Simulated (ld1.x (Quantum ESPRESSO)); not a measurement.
**PBE PAW dataset for scandium, scalar-relativistic all-electron reference.**

* Element: scandium (Sc)
* Generator: ld1.x (Quantum ESPRESSO) 7.5
* Type: PAW
* Functional: PBE
* Relativity: scalar-relativistic
* Frozen core: [Ne]
* Valence charge: 11
* Reference configuration: 3s2 3p6 3d1 4s2 4p0
* Partial waves: 3s (bound): rcut 1.40, rcutus 1.80 bohr; 4s (bound): rcut 1.40, rcutus 1.80 bohr; 3p (bound): rcut 1.60, rcutus 1.70 bohr; 4p (bound, empty): rcut 1.60, rcutus 1.70 bohr; 3d (bound): rcut 1.20, rcutus 1.40 bohr; 3d channel at 1 Ry: rcut 1.20, rcutus 1.40 bohr; 4f channel at -0.05 Ry: rcut 1.15, rcutus 1.86 bohr
* Local potential: all-electron potential smoothed inside 1.10 bohr (lloc = -1)
* Core correction: Bessel-smoothed model core inside 1.15 bohr
* Augmentation charge: BESSEL, radius 0.95 bohr

All-electron outer shells of the reference configuration (PBE, scalar-relativistic, ld1.x):

```
shell  level (eV)  outermost node (bohr)  outermost maximum (bohr)
   2s     -474.33                   0.10                      0.28
   2p     -388.26                      –                      0.23
   3s      -55.04                   0.42                      0.92
   3p      -33.63                   0.39                      0.97
   4s       -4.18                   1.33                      3.14
   3d       -3.23                      –                      1.10
   4p       -1.47                   1.49                      4.03
```

Does the generator finish with these settings?

Yes, a potential is produced and its reference levels are reproduced.

Is the overlap operator S = 1 + Σ q|β⟩⟨β| positive definite (Bessel basis up to 400 Ry)?

No: its lowest eigenvalue is -9.919, in the f channel, so the generalised eigenproblem breaks down once the basis is large enough.

Tests: 3s2 3p6 3d1 4s1 4p0; 3s2 3p6 3d1 4s0 4p0; 3s2 3p6 3d0 4s0 4p0; 3s2 3p6 3d1 4s1 4p1; 3s2 3p6 3d2 4s0 4p0; 3s2 3p5 3d1 4s2 4p0; 3s1 3p6 3d1 4s2 4p0. Which has the largest error in its energy relative to the reference configuration, and how large is it?

3s2 3p5 3d1 4s2 4p0, with -10 meV (all-electron minus pseudo) on +40.18 eV.

The ghost test of this file was not conclusive. Its overlap operator is not positive definite in a basis up to 400 Ry (lowest eigenvalue p -0.10, f -9.92), so the file is unfit for use: the generalised eigenproblem breaks down once the basis is large enough, and its test numbers describe a broken file.

Run time: the run behind this took 1.6 s of wall time on one thread (processor not recorded).
